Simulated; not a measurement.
Values are calculated unless marked as measured or tabulated.
All-electron atom: neutral hassium in [Rn] 5f14 6d7 7s1 (not the ground configuration).

Level of theory: scalar-relativistic Kohn-Sham, r2SCAN, spin-unpolarised, spherical densities, finite nucleus; meta-GGA in the generalised Kohn-Sham scheme; Fermi nuclear charge, rms radius 5.97 fm (estimated from 0.836 A^(1/3) + 0.57 fm) (a radial shooting solver on a logarithmic mesh with Libxc functionals).

Energy parts (hartree):
part                        energy
total                  -42530.4124
kinetic                 54627.9343
electron-nucleus      -111865.7501
Hartree                 15343.5285
exchange-correlation     -636.1251

Orbitals (lengths in bohr, moments of r in powers of bohr; <r^-3> diverges for s and p1/2; r(max) is where P^2 peaks; r(90%) holds 90 % of the orbital's charge):
\begin{tabular}{lrrrrrr}
orbital & occ. & eigenvalue (hartree) & r(90%) & r(max) & <r^4> & <r^-3> \\ \hline
1s & 2 & -6405.402 & 0.0199 & 0.005801 & 7.846e-08 & - \\
2s & 2 & -1282.343 & 0.0696 & 0.03681 & 9.792e-06 & - \\
2p & 6 & -987.8870 & 0.0717 & 0.03346 & 0.00001108 & 97510 \\
3s & 2 & -340.6072 & 0.169 & 0.1059 & 0.0003462 & - \\
3p & 6 & -261.4034 & 0.185 & 0.1132 & 0.0004874 & 25300 \\
3d & 10 & -209.3447 & 0.175 & 0.09364 & 0.0003900 & 2336 \\
4s & 2 & -95.36522 & 0.350 & 0.2348 & 0.006515 & - \\
4p & 6 & -69.64185 & 0.391 & 0.2595 & 0.01015 & 7230 \\
4d & 10 & -49.72037 & 0.413 & 0.2621 & 0.01239 & 626.9 \\
4f & 14 & -30.68617 & 0.408 & 0.2222 & 0.01165 & 146.3 \\
5s & 2 & -23.63167 & 0.688 & 0.4718 & 0.09920 & - \\
5p & 6 & -15.23913 & 0.794 & 0.5351 & 0.1755 & 1970 \\
5d & 10 & -8.11507 & 0.919 & 0.5902 & 0.3125 & 149.2 \\
5f & 14 & -1.55464 & 1.23 & 0.6684 & 1.024 & 23.41 \\
6s & 2 & -3.85505 & 1.46 & 0.9556 & 1.994 & - \\
6p & 6 & -1.73114 & 1.87 & 1.162 & 5.394 & 348.0 \\
6d & 7 & -0.16326 & 3.36 & 1.600 & 60.18 & 11.72 \\
7s & 1 & -0.26901 & 4.16 & 2.379 & 130.3 & - \\
\end{tabular}

The highest occupied level is 6d at -4.443 eV. Summed over all electrons, <r^2> = 81.80 bohr^2, which gives a Langevin (diamagnetic) susceptibility term of -64.8 x 10^-6 cm^3/mol.

The calculation behind this took 0.15 s (wall time) on one thread (processor not recorded).
